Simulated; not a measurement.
The numbers below are computed, except where a source is named.
Cm41+, configuration [Kr] 4d10 4f9 (the NIST ground configuration).

Level of theory: Dirac Kohn-Sham, exchange-only PBE, spin-unpolarised, spherical densities, finite nucleus; open shells fill j = l - 1/2 first; Fermi nuclear charge, rms radius 5.8153 fm (a radial shooting solver on a logarithmic mesh with Libxc functionals).

Energy parts (Ry):
part                    energy
total              -60754.4078
kinetic             76518.6432
electron-nucleus  -151989.3113
Hartree             15616.0882
exchange             -899.8278

Orbitals (lengths in bohr, moments of r in powers of bohr; <r^-3> diverges for s and p1/2; r(max) is where P^2 peaks):
| orbital | occ. | eigenvalue (Ry) | <r^4> | r(max) | <r> | <r^-3> |
|---|---|---|---|---|---|---|
| 1s1/2 | 2 | -9552.258 | 1.560e-07 | 0.007511 | 0.01281 | - |
| 2s1/2 | 2 | -1907.873 | 0.00002066 | 0.04546 | 0.05289 | - |
| 2p1/2 | 2 | -1848.937 | 0.00001162 | 0.03200 | 0.04253 | - |
| 2p3/2 | 4 | -1500.328 | 0.00002363 | 0.04147 | 0.05331 | 41330 |
| 3s1/2 | 2 | -572.7634 | 0.0007235 | 0.1284 | 0.1376 | - |
| 3p1/2 | 2 | -545.5326 | 0.0006062 | 0.1184 | 0.1288 | - |
| 3p3/2 | 4 | -463.7214 | 0.001008 | 0.1370 | 0.1479 | 10540 |
| 3d3/2 | 4 | -420.6472 | 0.0006278 | 0.1050 | 0.1271 | 1884 |
| 3d5/2 | 6 | -404.4115 | 0.0007240 | 0.1098 | 0.1327 | 1413 |
| 4s1/2 | 2 | -226.8226 | 0.01289 | 0.2814 | 0.2907 | - |
| 4p1/2 | 2 | -214.3048 | 0.01271 | 0.2762 | 0.2871 | - |
| 4p3/2 | 4 | -190.7741 | 0.01924 | 0.3095 | 0.3201 | 3115 |
| 4d3/2 | 4 | -170.9670 | 0.01837 | 0.2946 | 0.3110 | 540.2 |
| 4d5/2 | 6 | -166.5037 | 0.02043 | 0.3037 | 0.3201 | 396.7 |
| 4f5/2 | 6 | -141.1890 | 0.01631 | 0.2501 | 0.2960 | 105.5 |
| 4f7/2 | 3 | -139.8876 | 0.01708 | 0.2538 | 0.3001 | 98.67 |

The highest occupied level is 4f7/2 at -1903.3 eV. The electron density at the nucleus is 8.651e+06 e/bohr^3.

Cost: the run behind this took 0.1 s on one thread (processor not recorded).
